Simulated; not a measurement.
Reaction (cleavage of the B–B bond): `BB[SiH2]O` + `[OH][Al]([Cl])[Cl]` → `B[O][Al]([Cl])[Cl]` + `B[SiH2]O`

Isolated molecules relaxed with PBE0-D4/def2-TZVP; ΔE leaves out vibrations. CCSD(T)/CBS is the MP2 limit (def2-TZVPP, def2-QZVPP) plus CCSD(T) − MP2 in def2-TZVPP, frozen cores. DFT in def2-TZVPP. One conformer a species, not always the lowest. Close contacts that the SMILES don't draw, and that count in the energies: H···B 1.34 Å in `BB[SiH2]O`.

`BB[SiH2]O`:

```xyz
10

B    -0.285   -0.881   -1.056
B    -1.194    0.156   -0.568
Si    0.502    0.147    0.779
O     1.354    1.486    0.339
H     0.410   -1.777   -1.373
H    -1.431   -1.159   -0.420
H    -2.003    0.927   -0.195
H     1.402   -1.008    1.042
H    -0.187    0.459    2.054
H     1.433    1.651   -0.601
```

`[OH][Al]([Cl])[Cl]`:

Z-matrix (Å, degrees):
```
Al
O 1 1.677
Cl 1 2.080 2 121.5
Cl 1 2.070 2 118.5 3 -179.9
H 2 0.956 1 123.2 3 -0.1
```

`B[O][Al]([Cl])[Cl]`:

Cartesian coordinates in Å:
```
B -0.721 1.266 0.664
O -0.110 0.216 0.103
Al 0.632 -1.104 -0.581
Cl 2.529 -1.648 0.041
Cl -0.352 -2.183 -2.047
H -1.407 1.096 1.636
H -0.571 2.358 0.184
```

`B[SiH2]O`:

```xyz
8

B     0.939   -0.615    0.804
Si   -0.216    0.606   -0.290
O    -1.216   -0.122   -1.389
H     0.781   -1.799    0.875
H     1.815   -0.144    1.470
H     0.600    1.562   -1.083
H    -0.999    1.403    0.711
H    -1.704   -0.892   -1.096
```

```
             level  ΔE (kcal/mol)
            PBE-D4          -16.0
         r2SCAN-D4          -20.3
             BHLYP          -35.6
SCS-MP2/def2-QZVPP          -28.2
```

**Question.** What does CCSD(T)/CBS give? (Estimate.)

**Answer.** The calculation gave: -24.2 kcal/mol. The listed levels differ from it by 8.2, 3.9, -11.4, -4.0 kcal/mol.

Largest T1 diagnostic among the species: 0.012.

The D4 term adds +1.0 kcal/mol with B3LYP and +0.4 kcal/mol with PBE0; it sums over pairs of atoms, weighted by their polarisabilities, and B3LYP, whose exchange is more repulsive, gets the larger term. At CCSD(T), def2-SVP lies −10.3 kcal/mol from the extrapolated value and def2-TZVPP −1.9 kcal/mol. From r2SCAN to r2SCAN0 (25 % exact exchange), in def2-TZVPP and without D4, ΔE moves by −2.4 kcal/mol.

B3LYP here is the variant with VWN-RPA as its local correlation; programs differ in this.

CCSD(T)/CBS has its own doubt, a few kJ/mol and more with outer-core shells, so smaller differences from it don't rank the levels.

Wall-clock times of runs on species here (5 to 10 atoms): CCSD(T)/def2-SVP single point (4 runs), 0.8 to 3.5 s each; PBE-D4/def2-TZVPP single point (4 runs), 1.6 to 3.5 s each; r2SCAN-D4/def2-TZVPP single point (4 runs), 3.2 to 7 s each; MP2/def2-QZVPP single point (4 runs), 6 to 20 s each; CCSD(T)/def2-TZVPP single point (4 runs), 20 s to 1.8 min each; PBE0-D4/def2-TZVP vibrational analysis (4 runs), 37 s to 2.4 min each. They ran on 2 to 4 threads of Arm Neoverse V1 or Arm Neoverse V2. The hosts were shared with other jobs. The program was a development build.
